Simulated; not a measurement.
## Relative stability

The two ends of one reaction step of CH3F4Ge, doublet (PBE0-D4/def2-TZVP).

A:

| atom | x (Å) | y (Å) | z (Å) |
| --- | --- | --- | --- |
| F1 | -0.9400 | 1.1030 | -0.7668 |
| C2 | -0.3037 | 0.6007 | -1.8072 |
| F3 | -0.5031 | -0.7011 | -1.8563 |
| F4 | -0.7594 | 1.1578 | -2.9109 |
| F5 | 0.9863 | 0.8441 | -1.6913 |
| Ge6 | 0.6001 | -0.8068 | 1.9909 |
| H7 | 0.5687 | 0.7074 | 2.2634 |
| H8 | 1.1372 | -1.5795 | 3.2087 |
| H9 | -0.7861 | -1.3255 | 1.5694 |

B:

| atom | x (Å) | y (Å) | z (Å) |
| --- | --- | --- | --- |
| F1 | 0.0458 | -0.1245 | 0.5614 |
| C2 | -0.1965 | 0.5369 | -2.4168 |
| F3 | -0.7578 | -0.4922 | -3.0112 |
| F4 | -0.9420 | 1.6136 | -2.5284 |
| F5 | 1.0152 | 0.7490 | -2.8795 |
| Ge6 | 0.1837 | -0.5018 | 2.2589 |
| H7 | 0.3985 | 0.8362 | 2.9749 |
| H8 | 1.3883 | -1.4406 | 2.3885 |
| H9 | -1.1352 | -1.1764 | 2.6521 |

Computed with an electronic-structure code (basis: def2-TZVPP); correlated methods freeze the cores; orbitals are unrestricted. Filled d shells of the heavier atoms are correlated. The def2 sets are not built for correlating such inner shells, so the correlated values are less sure here. B3LYP uses VWN-RPA correlation.

(1) Which structure is lower at CCSD(T), and by how much? (An estimate is asked for; the value comes from the calculation.)

(2) Do the other methods give the same order? (A judgement: the text doesn't fix the answer.)

T1 diagnostic: at most 0.014. ⟨S²⟩ of the unrestricted Hartree–Fock references: 0.75 (a pure state has 0.75).

## Answers

(1) The calculation gives: A, by 0.135 eV (electronic energy, against the other). By their contacts, A is a complex of CF₄ ([F][C]([F])([F])[F]) + GeH₃ and B is a complex of CF₃ ([F][C]([F])[F]) + GeH₃F ([F][GeH3]).

(2) Computed: Not all: BLYP-D4, B2PLYP, HF give the other order.

| method | E(B) − E(A) (eV) |
| --- | --- |
| SPW92 | 0.374 |
| PBE-D4 | 0.097 |
| BLYP-D4 | -0.076 |
| r2SCAN-D4 | 0.082 |
| B97M-V | 0.107 |
| PBE0-D4 | 0.162 |
| B3LYP-D4 | 0.006 |
| r2SCAN0-D4 | 0.125 |
| BHLYP-D4 | 0.038 |
| CAM-B3LYP-D4 | 0.042 |
| wB97X-V | 0.064 |
| wB97M-V | 0.224 |
| B2PLYP | -0.006 |
| PBE-QIDH | 0.147 |
| RPA on PBE | 0.101 |
| HF | -0.073 |
| MP2 | 0.111 |
| CCSD | 0.123 |
| CCSD(T) | 0.135 |

Labels in which every atom is bracketed show which atoms are joined, not bond orders.

For scale, one of the runs: CCSD(T)/def2-TZVPP, 245 basis functions (an equivalent command: `dft run in.yaml --threads 3 --backend cuda`). Time: 23 s of wall clock on 3 CPU threads and a share of one NVIDIA H100; the host was shared. Peak host memory: 1.1 GiB.
